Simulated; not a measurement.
A set of 12 reactions (silylene extrusion), with CCSD(T)/CBS values in kJ/mol:

```json
{"reaction": "`N[SiH2][InH2]` → `[NH2][InH2]` + `[SiH2]`", "ΔE": "273.6"}
{"reaction": "`[SiH3][CH2][GeH2][Cl]` → `[CH3][GeH2][Cl]` + `[SiH2]`", "ΔE": "238.3"}
{"reaction": "`S=C[SiH2]Br` → `C=S` + `[SiH]Br`", "ΔE": "194.4"}
{"reaction": "`O[SiH](S)CCl` → `CCl` + `O[Si]S`", "ΔE": "144.2"}
{"reaction": "`C[SiH2]B(O)Cl` → `OBCl` + `C[SiH]`", "ΔE": "209.5"}
{"reaction": "`CN([SiH2]O)[SiH2]F` → `CN[SiH2]O` + `F[SiH]`", "ΔE": "284.9"}
{"reaction": "`BC([SiH3])OC` → `BCOC` + `[SiH2]`", "ΔE": "231.4"}
{"reaction": "`O[SiH](O)N[SiH](F)F` → `N[SiH](F)F` + `O[Si]O`", "ΔE": "212.9"}
{"reaction": "`O[Si]([SiH3])([SiH3])Cl` → `O[Si]Cl` + `[SiH3][SiH3]`", "ΔE": "124.8"}
{"reaction": "`CC[Se][SiH2]C` → `CC[Se]C` + `[SiH2]`", "ΔE": "343.3"}
{"reaction": "`N[SiH2][InH2]` → `[InH3]` + `N[SiH]`", "ΔE": "178.2"}
{"reaction": "`OC[SiH2]O` → `OCO` + `[SiH2]`", "ΔE": "351.0"}
```

Calculated with an electronic-structure code (gas phase, PBE0-D4/def2-TZVP geometries, no zero-point term in ΔE). CCSD(T)/CBS is the MP2 limit (def2-TZVPP, def2-QZVPP) plus CCSD(T) − MP2 in def2-TZVPP, frozen cores. This one scheme is used for every species. DFT in def2-TZVPP. B3LYP here is the variant with VWN-RPA as its local correlation; programs differ in this. def2 core potentials past Kr. For Br, Ge, In, Se outer-core shells are correlated without core-valence functions, which leaves a few kJ/mol of doubt a bond. Scalar relativity is left out up to krypton. One conformer a species, not always the lowest.

**Question.** Give the mean, mean absolute and largest difference (level minus CCSD(T)/CBS, kJ/mol) for: PBE-D4, r2SCAN-D4, B3LYP-D4, ωB97X-V, ωB97M-V, PBE, r2SCAN, PBE0, B3LYP, SCS-MP2/def2-TZVPP, CCSD/def2-TZVPP, CCSD(T)/def2-TZVPP, HF/def2-QZVPP, MP2/CBS(def2). (Estimate.)

**Answer.** The program gave:
```tsv
level	mean	mean absolute	largest
PBE-D4	-1.4	8.6	-18.9
r2SCAN-D4	16.3	16.3	27.2
B3LYP-D4	-7.8	8.0	-13.6
ωB97X-V	6.9	6.9	13.2
ωB97M-V	-7.8	7.8	-15.6
PBE	-11.6	13.3	-31.1
r2SCAN	13.6	13.6	24.3
PBE0	0.7	6.1	17.0
B3LYP	-24.0	24.0	-33.1
SCS-MP2/def2-TZVPP	-1.5	2.8	-6.3
CCSD/def2-TZVPP	-10.8	10.8	-17.4
CCSD(T)/def2-TZVPP	-7.3	7.3	-12.2
HF/def2-QZVPP	-20.3	20.7	-50.1
MP2/CBS(def2)	18.2	18.2	25.9
```

The largest T1 diagnostic in the set is 0.016, for `C=S` (customary mark 0.02).

CCSD(T)/CBS is a level of theory with its own doubt, and the functionals carry their triple-zeta basis error, so these figures describe this set and don't rank the functionals.

Wall times of runs on species here (3 to 15 atoms): PBE-D4/def2-TZVPP single point (31 runs), 0.3 to 8.5 s each on 2 to 4 threads, plus one NVIDIA H100 GPU for 3 of the runs; B97M-V/def2-TZVPP single point (25 runs), 0.65 to 26 s each on 2 to 4 threads, plus one NVIDIA H100 GPU for one of the runs; CCSD(T)/def2-TZVPP single point (31 runs), 0.35 s to 5.7 min each on 2 to 4 threads, plus one NVIDIA H100 GPU for 5 of the runs; PBE0-D4/def2-TZVP vibrational analysis (25 runs), 0.9 s to 3.5 min each on 2 to 4 threads, plus one NVIDIA H100 GPU for 2 of the runs. They ran on various AMD EPYC and Arm Neoverse processors (where recorded). Some hosts and some GPUs were shared with other jobs. The program was a development build.
